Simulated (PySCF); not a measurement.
Compound: C₄H₁₂GeN₂O.
Geometry (PBE0-D3(BJ)/def2-SVP, Å), atoms numbered from 1 in this order:
```xyz
20
C4H12GeN2O angstrom
C      3.3211   -0.0882   -0.6363
C      2.1464   -0.5161    0.2116
O      2.2709   -1.1986    1.2149
N      0.9138   -0.1044   -0.1908
Ge    -0.5564   -0.6464    0.8190
N     -1.9367    0.2276   -0.0130
C     -2.0165    1.6600    0.1164
C     -3.2078   -0.4145   -0.2213
H      4.2421   -0.4877   -0.1975
H      3.3835    1.0096   -0.6877
H      3.2127   -0.4658   -1.6649
H      0.8011    0.3918   -1.0673
H     -0.3337   -0.1888    2.2699
H     -0.8129   -2.1512    0.6733
H     -2.6265    1.9922    0.9838
H     -2.4680    2.1120   -0.7871
H     -1.0126    2.0988    0.2311
H     -3.6803   -0.0526   -1.1543
H     -3.0847   -1.5036   -0.3207
H     -3.9353   -0.2327    0.5986
```

Computed with PySCF at PBE0/pcSseg-1, non-relativistic, on one gas-phase PBE0-D3(BJ)/def2-SVP geometry that isn't relaxed in the solvent. The solvent is an IEF-PCM continuum (cavity from Bondi-type radii × 1.2). The model holds no explicit solvent molecules, cavitation or dispersion. Spin–orbit coupling is left out although an atom past zinc is present.

Gas phase at PBE0/pcSseg-1: HOMO -6.27 eV, LUMO 0.60 eV, dipole 3.58 D.

What does the continuum do to the energy, the frontier levels and the dipole at PBE0/pcSseg-1 in chloroform and dichloromethane?

```csv
solvent,ε,E(solvent) − E(gas) (kcal/mol),polarisation term (kcal/mol),distortion of the solute (kcal/mol),HOMO (eV),LUMO (eV),dipole (D)
chloroform,4.711,-5.31,-6.07,0.76,-6.16,0.57,4.42
dichloromethane,8.93,-6.39,-7.52,1.13,-6.15,0.55,4.61
```

Polarisation term: ½ Σ q·V over the induced surface charges. Distortion: the rise of the solute's own energy as its density leaves the gas-phase optimum. From chloroform to dichloromethane the lowering changes by a factor 1.20, Onsager's factor (ε − 1)/(2ε + 1) by 1.18 and ε itself by 1.9.

Which radius a makes the point-dipole formula ΔE = −[(ε − 1)/(2ε + 1)]·μ²/a³ give the value in dichloromethane, with the gas-phase dipole?

μ = 1.407 au and |ΔE| = 0.01018 Eh give a = 2.30 Å; the farthest nucleus lies 4.55 Å from the centroid of the nuclei, so such a sphere wouldn't even hold the nuclei. The formula assumes a rigid point dipole at the centre of a sphere.

Give the dipole vector in the frame of the coordinates (D, pointing from negative to positive charge), gas and dichloromethane.

Gas (-1.53, 1.96, -2.57), solvent (-1.91, 2.53, -3.34). Its length changes by +29 % and its direction by less than 1°.

Which Hirshfeld charges (PBE0/pcSseg-1) respond most in chloroform (means over atoms taken as equivalent)?

```
     atoms                      environment  gas (e)  solvent (e)  change
        O3                     amide oxygen   -0.289       -0.325  -0.036
       H12               amide N–H hydrogen   +0.123       +0.135  +0.012
        N4                   amide nitrogen   -0.213       -0.208  +0.005
H9/H10/H11                  methyl hydrogen   +0.052       +0.056  +0.004
       Ge5  germanium bonded to 2 N and 2 H   +0.425       +0.421  -0.004
   H13/H14                    Ge–H hydrogen   -0.063       -0.065  -0.002
```

Run times: 3 timed runs behind this (PBE0/pcSseg-1 NMR shielding; inputs of 20 atoms) took 2.1 to 2.4 min of wall time each, on one thread of Intel Xeon at 2.5 GHz. The hosts were shared with other jobs, which can slow a run.
